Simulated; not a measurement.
PBE against B3LYP (VWN5) for Cl4HSi2 (SMILES Cl[Si](Cl)[SiH](Cl)Cl), multiplicity 2. Each level is taken at its own relaxed geometries (where no basis is named, def2-TZVP; DFT functionals carry a dispersion term only where D3 is named).

The structure compared is the lowest at B3LYP (VWN5) among those that both levels reach and that pass the checks made (modes over 15 cm⁻¹, clear bonding, no singlet with degenerate open orbitals and, where defined, T1 under 0.022 for singlets or 0.03 for open shells and <S²> within 0.1 of the pure value). Its geometry at B3LYP (VWN5):

```xyz
7

Cl     1.9993    -1.9710    -0.0865
Si     1.3628    -0.0876     0.5017
Cl     2.3967     1.3415    -0.5879
Si    -0.9508     0.1122    -0.0117
Cl    -1.9618    -1.3211     1.0641
Cl    -1.5636     1.9915     0.5599
H     -1.2826    -0.0654    -1.4397
```
Charge 0, spin multiplicity 2.

| quantity | PBE | B3LYP (VWN5) | PBE − B3LYP (VWN5) |
|---|---|---|---|
| fully planar saddle (flat four-coordinate Si; imaginary mode moves H out of the plane) above the minimum shown (kcal/mol) | 42.4 | 48.6 | -6.2 |
| mean Cl–Si bond (Å) | 2.068 | 2.065 | +0.002 |
| mean Si–H bond (Å) | 1.492 | 1.477 | +0.015 |
| mean Si–Si bond (Å) | 2.377 | 2.378 | -0.001 |
| highest mode (cm⁻¹) | 2162 | 2236 | -75 |
| harmonic zero-point energy (kcal/mol) | 9.88 | 10.19 | -0.31 |

Energy differences are electronic, without zero-point terms. The ab initio and DFT runs are unrestricted. Only some starts were tried; other isomers or loose complexes may lie lower. Modes are matched by rank, not by symmetry. 

B3LYP (VWN5) is itself an approximate functional, so these are differences between two approximations. Differences are taken before rounding.
Like structures have the same bonds, angles within 12° and torsions within 30°; open shells and d-metal species must also agree within 0.045 Å and 12 % in the top mode, and such a diatomic may not be both longer by over 0.015 Å and stiffer by over 3 % at one level, to screen out the grossest mismatches of electronic state.
Bonds are judged by distance (1.2 times the sum of covalent radii, 1.32 for bridging hydrogen, 1.5 where pieces are held stiffly; atoms across a flat four-ring of two O, N, S or halogen bridges, and doubly bridged s-block atoms, are not joined).
